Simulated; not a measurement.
Tl19+, configuration [Kr] 4d10 4f14 5s1.5 5f0.5 (fractional occupations, a model configuration). Calculated with a radial shooting solver on a logarithmic mesh with Libxc functionals: Dirac Kohn-Sham, PBE, spin-unpolarised, spherical densities, finite nucleus; open shells fill j = l - 1/2 first; Fermi nuclear charge, rms radius 5.4759 fm.

Normalised radial functions P(r) = r R(r) (large component), r in bohr:

r	4f7/2	5s1/2	5f5/2
0.00282	0.0000	0.1985	0.0000
0.003701	0.0000	0.2254	0.0000
0.004858	0.0000	0.2472	0.0000
0.006377	0.0000	0.2579	0.0000
0.008437	0.0001	0.2481	0.0001
0.01107	0.0002	0.2075	0.0002
0.01454	0.0006	0.1260	0.0004
0.01923	0.0017	-0.0047	0.0011
0.02525	0.0043	-0.1652	0.0027
0.03314	0.0110	-0.3196	0.0067
0.04349	0.0269	-0.3972	0.0161
0.05755	0.0639	-0.3088	0.0375
0.07554	0.1389	-0.0232	0.0802
0.09915	0.2795	0.3576	0.1584
0.1312	0.5202	0.5667	0.2883
0.1722	0.8481	0.3131	0.4550
0.226	1.2103	-0.3271	0.6130
0.2967	1.4823	-0.8010	0.6662
0.3925	1.5241	-0.4914	0.4964
0.5152	1.2889	0.4769	0.0691
0.6763	0.8744	1.2778	-0.5190
0.8948	0.4377	1.2574	-1.0112
1.175	0.1523	0.6696	-1.0649
1.542	0.0317	0.1896	-0.6876
2.024	0.0033	0.0250	-0.2513
2.677	0.0001	0.0011	-0.0420
3.514	0.0000	0.0000	-0.0029

4f7/2: eigenvalue -535.63 eV, 0 radial nodes, <r> = 0.449 bohr, 90 % of the charge inside 0.702 bohr. 5s1/2: eigenvalue -520.66 eV, 4 radial nodes at r = 0.0191, 0.0768, 0.199, 0.455 bohr, <r> = 0.796 bohr, 90 % of the charge inside 1.11 bohr. 5f5/2: eigenvalue -284.02 eV, 1 radial node at r = 0.533 bohr, <r> = 1.09 bohr, 90 % of the charge inside 1.58 bohr.

Timing: the calculation behind this took 0.13 s of wall time on one thread (processor not recorded).
